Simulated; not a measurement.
Reactions of C$_{2}$H$_{6}$AlClSi, SMILES `C=[C](Cl)[AlH][SiH3]`.

Calculated with an electronic-structure code (gas phase, PBE0-D4/def2-TZVP geometries, no zero-point term in ΔE). CBS: MP2 limit from def2 TZ/QZ plus the TZ coupled-cluster correction, frozen cores. This one scheme is used for every species. DFT in def2-TZVPP. B3LYP here is the variant with VWN-RPA as its local correlation; programs differ in this. Elements past krypton have def2 core potentials. For Te outer-core shells are correlated without core-valence functions, which leaves a few kJ/mol of doubt a bond. Each species was taken in one conformer, which may not be the lowest. Close contacts that the SMILES don't draw, and that count in the energies: H···Al 1.82 Å in `[AlH2][SiH2][O][AlH][SiH3]`; Al···S 2.55 Å in `F[CH](S)[AlH][SiH3]`.

```csv
reaction,ωB97X-V (kJ/mol),HF/CBS(def2) (kJ/mol),PBE-D4 (kJ/mol),B3LYP-D4 (kJ/mol)
`C=[C](Cl)[AlH][SiH3]` + `BO` → `[OH][AlH][SiH3]` + `BC(=C)Cl`,-8,-16,-2,-8
`C=[C](Cl)[AlH][SiH3]` + `CC(F)S` → `FC([SiH3])S` + `C=[C](Cl)[AlH][CH3]`,-1,1,3,-6
`C=[C](Cl)[AlH][SiH3]` + `CC[SiH2]F` → `F[SiH2]C[SiH3]` + `C=[C](Cl)[AlH][CH3]`,-48,-50,-38,-49
`C=[C](Cl)[AlH][SiH3]` + `O[SiH2][AlH2]` → `[AlH2][SiH2][O][AlH][SiH3]` + `C=CCl`,-196,-150,-209,-189
`C=[C](Cl)[AlH][SiH3]` + `FCS` → `F[CH](S)[AlH][SiH3]` + `C=CCl`,12,35,-1,12
`C=[C](Cl)[AlH][SiH3]` + `[SiH3]SS[SiH3]` → `[SiH3][AlH][S][SiH3]` + `C=C(Cl)S[SiH3]`,-106,-98,-103,-99
`C=[C](Cl)[AlH][SiH3]` + BH₃ → `[BH2][AlH][SiH3]` + `C=CCl`,37,40,27,40
`C=[C](Cl)[AlH][SiH3]` + `FCS[SiH3]` → `F[CH2][AlH][SiH3]` + `C=C(Cl)S[SiH3]`,41,53,35,38
`C=[C](Cl)[AlH][SiH3]` + `CCCl` → `[SiH3][AlH][CH2]CCl` + `C=CCl`,25,31,22,26
`C=[C](Cl)[AlH][SiH3]` + H₂Te → `C=C(Cl)[TeH]` + `[AlH2][SiH3]`,60,68,56,60
```

(1) Give the CCSD(T)/CBS values in the same order. (Best estimate.)

Largest T1 diagnostic: 0.015, for `[AlH2][SiH2][O][AlH][SiH3]`.

Answers

(1) The program gave: -9, -3, -51, -198, 12, -105, 41, 41, 27, 56 kJ/mol.

Wall-clock times of runs on species here (3 to 13 atoms): PBE-D4/def2-TZVPP single point (26 runs), 0.3 to 7 s each on 2 to 4 threads; B3LYP-D4/def2-TZVPP single point (26 runs), 0.35 to 11 s each on 2 to 4 threads; PBE0-D4/def2-TZVP relaxation (26 runs), 1.4 to 70 s each on 2 to 4 threads, plus one NVIDIA H100 GPU for one of the runs; PBE0-D4/def2-TZVP vibrational analysis (20 runs), 1.5 s to 5 min each on 2 to 4 threads, plus one NVIDIA H100 GPU for one of the runs. They ran on various AMD EPYC, Arm Neoverse and Intel Xeon processors (where recorded). Some hosts and some GPUs were shared with other jobs. The program was a development build.
